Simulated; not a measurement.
Calculated with an electronic-structure code (gas phase, PBE0-D4/def2-TZVP geometries, no zero-point term in ΔE). CBS: MP2 limit from def2 TZ/QZ plus the TZ coupled-cluster correction, frozen cores. This one scheme is used for every species. Functionals use def2-TZVPP. HSE06 is defined as in plane-wave codes. Each species was taken in one conformer, which may not be the lowest.

Consider the cleavage of the B–P bond: `C#CBP` + H–F → `C#CBF` + PH₃.

Problem. Is it downhill or uphill in electronic energy at CCSD(T)/CBS, and by how much? (Best estimate.)

Solution. Computed: Downhill: ΔE = -105.6 kJ/mol.

Problem. What do these levels give: PBE-D4, BLYP-D4, CAM-B3LYP-D4, B2PLYP, r2SCAN, PBE0, HSE06, BHLYP, HF/def2-TZVPP, HF/def2-QZVPP, HF/CBS(def2), MP2/CBS(def2)? (An estimate is asked.)

Solution. Computed: PBE-D4 -96.3, BLYP-D4 -110.1, CAM-B3LYP-D4 -121.2, B2PLYP -116.8, r2SCAN -107.2, PBE0 -103.5, HSE06 -103.0, BHLYP -125.3, HF/def2-TZVPP -138.5, HF/def2-QZVPP -138.6, HF/CBS(def2) -138.6, MP2/CBS(def2) -100.7 kJ/mol.

Largest T1 diagnostic among the species: 0.017.

At CCSD(T), def2-SVP lies −30.3 kJ/mol from the extrapolated value and def2-TZVPP −6.5 kJ/mol. From BLYP to BHLYP (50 % exact exchange), in def2-TZVPP and without D4, ΔE moves by −6.2 kJ/mol. Leaving LDA and LC-ωPBE aside and taking each functional with its dispersion term where it has one, the values, not all of them listed here, spread over 28.2 kJ/mol, from CAM-B3LYP-D4 to revPBE-D4.

Wall times of runs on species here (2 to 8 atoms): CCSD(T)/def2-SVP single point (4 runs), 0.15 to 1.9 s each; PBE0-D4/def2-TZVPP single point (4 runs), 0.15 to 2.5 s each; CCSD(T)/def2-QZVPP single point (2 runs), 0.75 to 10 s each; PBE0-D4/def2-TZVP vibrational analysis (4 runs), 1.2 to 94 s each. They ran on 2 threads of Arm Neoverse V1 (where recorded). Some hosts were shared with other jobs. The program was a development build.
